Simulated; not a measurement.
Ionisation ladder of boron, from B I to B V. Each ion is in the ground configuration listed by NIST, and IE = E(next ion) - E(this ion), with E = 0 for the bare nucleus. Method: non-relativistic Kohn-Sham, PBE, spin-polarised, spherical densities, point nucleus; open shells are filled with parallel spins first; computed with a radial shooting solver on a logarithmic mesh with Libxc functionals.

B I: configuration [He] 2s2 2p1; E (hartree) -24.60538; IE, Delta-SCF (eV) 8.489; -e(HOMO) (eV) 4.021; HOMO 2p up; <r> HOMO (bohr) 2.25; IE, NIST (eV) 8.298; kind exp.; error (eV) +0.190
B II: configuration [He] 2s2; E (hartree) -24.29343; IE, Delta-SCF (eV) 24.606; -e(HOMO) (eV) 19.505; HOMO 2s; <r> HOMO (bohr) 1.78; IE, NIST (eV) 25.155; kind exp.; error (eV) -0.549
B III: configuration [He] 2s1; E (hartree) -23.38919; IE, Delta-SCF (eV) 38.292; -e(HOMO) (eV) 32.656; HOMO 2s up; <r> HOMO (bohr) 1.62; IE, NIST (eV) 37.931; kind exp.; error (eV) +0.361
B IV: configuration [He]; E (hartree) -21.98199; IE, Delta-SCF (eV) 258.72; -e(HOMO) (eV) 231.32; HOMO 1s; <r> HOMO (bohr) 0.327; IE, NIST (eV) 259.37; kind theory; error (eV) -0.7
B V: configuration 1s1; E (hartree) -12.47419; IE, Delta-SCF (eV) 339.44; -e(HOMO) (eV) 308.58; HOMO 1s up; <r> HOMO (bohr) 0.302; IE, NIST (eV) 340.23; kind theory; error (eV) -0.8

Reference values: NIST Atomic Spectra Database (exp. = measured, semi-emp. = semi-empirical, theory = theoretical value adopted there). The ionisation energy per charge of the ion left behind rises most, in proportion, at B IV ([He]), from 12.764 to 64.680 eV. Against the entries that are not theoretical the mean signed error is +0.4 % and the largest +2.3 %. Open shells are spherical and high-spin; term and fine-structure splittings are not resolved.

Time and hardware: 5 timed runs behind this took 0.05 to 5.2 s of wall time each (median 0.07 s), on one thread (processor not recorded).
